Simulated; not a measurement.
Reactions of C₂H₇GeN, SMILES `C[C](=N)[GeH3]`.

Gas-phase electronic energies from the program, PBE0-D4/def2-TZVP geometries. CCSD(T)/CBS adds triple-zeta CCSD(T) − MP2 to the extrapolated MP2 energy (def2 sets, frozen cores). This one scheme is used for every species, atoms too. DFT in def2-TZVPP. Open shells (•) are unrestricted, without spin–orbit coupling. Spin–orbit coupling would lower the free atoms: a little for C; clearly for Ge. Bonds to Ge are less sure, by a few kJ/mol each and by 10 to 20 or more in all where they break to atoms, as the def2 sets lack core-valence functions. Scalar relativity is left out up to krypton. One conformer a species, not always the lowest.

```json
{"reaction": "`C[C](=N)[GeH3]` + `N=C=O` → `O=C=[N][GeH3]` + `CC=N`", "ωB97M-V (kJ/mol)": "-60", "CCSD(T)/CBS(def2) (kJ/mol)": "-58"}
{"reaction": "`C[C](=N)[GeH3]` + `NB(O)Cl` → `NB(Cl)[O][GeH3]` + `CC=N`", "ωB97M-V (kJ/mol)": "-35", "CCSD(T)/CBS(def2) (kJ/mol)": "-34"}
{"reaction": "`C[C](=N)[GeH3]` + `F[SiH2]F` → `F[SiH](F)[GeH3]` + `CC=N`", "ωB97M-V (kJ/mol)": "-25", "CCSD(T)/CBS(def2) (kJ/mol)": "-20"}
{"reaction": "`C[C](=N)[GeH3]` + `O[SiH](O)F` → `O[SiH](F)[O][GeH3]` + `CC=N`", "ωB97M-V (kJ/mol)": "-59", "CCSD(T)/CBS(def2) (kJ/mol)": "-55"}
{"reaction": "`C[C](=N)[GeH3]` + NH₃ → `N=[C](N)[GeH3]` + CH₄", "ωB97M-V (kJ/mol)": "-21", "CCSD(T)/CBS(def2) (kJ/mol)": "-12"}
{"reaction": "`C[C](=N)[GeH3]` → `[GeH2]` + `CC=N`", "ωB97M-V (kJ/mol)": "141", "CCSD(T)/CBS(def2) (kJ/mol)": "153"}
{"reaction": "`C[C](=N)[GeH3]` + HCl → `N=[C](Cl)[GeH3]` + CH₄", "ωB97M-V (kJ/mol)": "4", "CCSD(T)/CBS(def2) (kJ/mol)": "9"}
{"reaction": "`C[C](=N)[GeH3]` + CH₃OH → `C[O][GeH3]` + `CC=N`", "ωB97M-V (kJ/mol)": "-41", "CCSD(T)/CBS(def2) (kJ/mol)": "-37"}
{"reaction": "`C[C](=N)[GeH3]` → 2 C• + Ge• + 7 H• + N•", "ωB97M-V (kJ/mol)": "3840", "CCSD(T)/CBS(def2) (kJ/mol)": "3844"}
{"reaction": "`C[C](=N)[GeH3]` + `O[SiH2]O` → `CC(=N)O[SiH2]O` + GeH₄", "ωB97M-V (kJ/mol)": "-31", "CCSD(T)/CBS(def2) (kJ/mol)": "-18"}
```

Largest T1 diagnostic: 0.018, for `N=C=O`.

Wall times of runs on species here (2 to 13 atoms): PBE0-D4/def2-TZVPP single point (21 runs), 0.2 to 3.1 s each on 2 to 4 threads, plus one NVIDIA H100 GPU for one of the runs; PBE0-D4/def2-TZVP vibrational analysis (18 runs), 1.5 s to 2.1 min each on 2 to 4 threads. They ran on various AMD EPYC, Arm Neoverse and Intel Xeon processors (where recorded). Some hosts and some GPUs were shared with other jobs. The program was a development build.
